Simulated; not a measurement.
The numbers below are computed, except where a source is named.
All-electron atom: At LVIII in [Ar] 3d10.

Code: a radial shooting solver on a logarithmic mesh with Libxc functionals. Model: scalar-relativistic Kohn-Sham, r2SCAN, spin-polarised, spherical densities, finite nucleus; meta-GGA in the generalised Kohn-Sham scheme; Fermi nuclear charge, rms radius 5.5391 fm.

Energy parts (hartree):
part                       energy
total                 -20198.4725
kinetic                23376.7735
electron-nucleus      -46560.5142
Hartree                 3269.0966
exchange-correlation    -283.8284

Orbitals (lengths in bohr, moments of r in powers of bohr; r(90%) holds 90 % of the orbital's charge):
| orbital | occ. | eigenvalue (hartree) | <1/r> | r(90%) | <r> | <r^4> |
|---|---|---|---|---|---|---|
| 1s | 2 | -3651.973 | 107.2 | 0.0281 | 0.01529 | 2.954e-07 |
| 2s | 2 | -762.8753 | 25.29 | 0.0998 | 0.06414 | 0.00004148 |
| 2p | 6 | -667.4475 | 21.92 | 0.0957 | 0.05864 | 0.00003515 |
| 3s | 2 | -272.3522 | 9.572 | 0.238 | 0.1624 | 0.001350 |
| 3p | 6 | -244.8521 | 8.613 | 0.244 | 0.1639 | 0.001482 |
| 3d | 10 | -219.2920 | 8.052 | 0.227 | 0.1477 | 0.001086 |

The highest occupied level is 3d at -5967.2 eV. The density falls to 0.001 e/bohr^3 at r = 0.56 bohr. Summed over all electrons, <r^2> = 0.5356 bohr^2, which gives a Langevin (diamagnetic) susceptibility term of -0.424 x 10^-6 cm^3/mol. The electron density at the nucleus is 3.778e+06 e/bohr^3 (large components only).

The calculation behind this took 0.12 s of wall time on one thread (processor not recorded).
